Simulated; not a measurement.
Consider the ligand exchange at the Si–N bond: `F[SiH](Br)N[SiH3]` + `[CH3][Ge][OH]` → `[CH3][Ge][O][SiH3]` + `N[SiH](F)Br`.

Computed with an electronic-structure code on PBE0-D4/def2-TZVP structures; ΔE is electronic, products minus reactants. CCSD(T)/CBS adds triple-zeta CCSD(T) − MP2 to the extrapolated MP2 energy (def2 sets, frozen cores). For Br, Ge outer-core shells are correlated without core-valence functions, which leaves a few kJ/mol of doubt a bond. Scalar relativity is left out up to krypton. One conformer a species, not always the lowest.

`F[SiH](Br)N[SiH3]`:

```xyz
10

F    -0.930   -1.836   -1.541
Si   -0.738   -1.281   -0.062
Br   -2.625   -1.733    0.991
N    -0.456    0.389   -0.022
Si    1.075    1.209    0.029
H     0.389   -2.012    0.537
H    -1.279    0.976   -0.071
H     1.291    2.032   -1.189
H     1.157    2.102    1.214
H     2.115    0.154    0.113
```

`[CH3][Ge][OH]`:

Cartesian coordinates in Å:
```
C 0.083 0.827 0.260
Ge -0.687 -0.878 0.975
O -0.279 -1.922 -0.422
H 1.152 0.697 0.060
H -0.040 1.662 0.953
H -0.405 1.088 -0.686
H 0.177 -1.474 -1.140
```

`[CH3][Ge][O][SiH3]`:

```xyz
10

C    -0.035   -2.250   -0.303
Ge    0.217   -0.559   -1.308
O    -0.006    0.498    0.132
Si    0.016    2.119    0.375
H     0.726   -2.313    0.481
H     0.030   -3.132   -0.942
H    -1.010   -2.229    0.193
H     1.069    2.457    1.367
H     0.297    2.849   -0.894
H    -1.303    2.560    0.900
```

`N[SiH](F)Br`:

```xyz
7

N     0.264   -0.783   -0.696
Si   -0.278    0.365    0.412
F     0.291    0.183    1.889
Br    0.424    2.345   -0.262
H     1.161   -0.717   -1.147
H    -0.118   -1.714   -0.723
H    -1.744    0.321    0.527
```

| species | CCSD/CBS(def2) energy (Eh) |
| --- | --- |
| `F[SiH](Br)N[SiH3]` | -3309.11837 |
| `[CH3][Ge][OH]` | -2191.72855 |
| `[CH3][Ge][O][SiH3]` | -2482.04158 |
| `N[SiH](F)Br` | -3018.82294 |

Task: Work out ΔE.

Result: ΔE = (-2482.04158) + (-3018.82294) − (-3309.11837) − (-2191.72855) = -0.01760 Eh = -46.2 kJ/mol. CCSD(T)/CBS gives -44.3 kJ/mol.

Largest T1 diagnostic among the species: 0.014.

In def2-TZVPP, CCSD(T) changes the Hartree–Fock value by +13.4 kJ/mol (the triples alone add +1.9 kJ/mol) and MP2 changes it by +12.3 kJ/mol.

Wall-clock times of runs on species here (7 to 10 atoms): PBE0-D4/def2-TZVPP single point (4 runs), 3.2 to 6.5 s each on 2 to 4 threads; CCSD(T)/def2-TZVPP single point (4 runs), 2.3 s to 5.1 min each on 2 to 4 threads, plus one NVIDIA H100 GPU for 3 of the runs; PBE0-D4/def2-TZVP relaxation (4 runs), 56 to 77 s each on 2 to 4 threads; PBE0-D4/def2-TZVP vibrational analysis (3 runs), 1.9 to 7.9 min each on 2 threads. They ran on AMD EPYC 7R13 or Arm Neoverse V1 (where recorded). Some hosts and some GPUs were shared, and the program was a development build.
